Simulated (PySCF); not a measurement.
A geometry optimisation on `[O+]#[C-]->[Rh+]1234(<-[C-]#[O+])<-[cH]5[cH]->1[cH]->2[c-]->3(F)[cH]->45` (Rh(C5H4F)(CO)2).

Computed with PBE0-D3(BJ)/def2-SVP geometry optimisation, gas phase, def2 core potentials past Kr (PySCF 2.14.0). Start geometry: GFN2-xTB. The input is one job of a driver script: a line of settings, then coordinates in Å.

Input:
```
{"job": {"xc": "PBE0", "basis": "def2-SVP", "d3": "d3bj", "grid": 1, "maxiter": 30, "shake": 0.03, "kind": "geom"}, "charge": 0, "multiplicity": 1}
Rh     0.025290    -0.092230    -0.861160
C      1.142770    -0.150740     0.991140
F      2.423320    -0.306530     1.155150
C      0.605200     1.136640     1.055550
C     -0.883220     0.836390     1.012120
C     -1.068850    -0.554490     1.029910
C      0.240120    -1.196040     1.100430
H      1.039010     2.096180     1.195600
H     -1.668680     1.596270     1.243260
H     -2.010480    -1.073900     1.227600
H      0.406960    -2.238660     1.298100
C      1.281460    -0.059170    -2.173260
O      1.963570    -0.061810    -3.053360
C     -1.391130     0.012430    -2.161570
O     -2.138110    -0.020460    -3.015490
```

Output:
```
step   0  E = -629.06248864  max force = 0.102179
step   1  E = -629.08777761  max force = 0.020446
step   2  E = -629.09114884  max force = 0.016095
step   3  E = -629.09300640  max force = 0.006504
step   4  E = -629.09361202  max force = 0.002777
step   5  E = -629.09371071  max force = 0.001250
step   6  E = -629.09374040  max force = 0.000782
step   7  E = -629.09375292  max force = 0.000699
step   8  E = -629.09376001  max force = 0.000507
step   9  E = -629.09376517  max force = 0.000386
optimisation converged
```

Energies in Eh; «max force» is the largest Cartesian gradient component in Eh/bohr.

Q: Give the first gradient maximum in eV/Å.

A: With 1 Eh/bohr = 51.422 eV/Å, 5.254 eV/Å.

Q: How much energy does the optimisation release, in eV?

A: E(step 0) − E(last step) = 0.031277 Eh, which is 0.851 eV.

In short: final energy -629.09377 Eh after 9 steps; dipole 2.66 D.

Hardware: AMD EPYC 9R14, one thread, shared host. Cost: 2.8 min, 0.89 GiB resident at most.
Labels such as C1 count atoms from 1, the log's own numbers from 0.
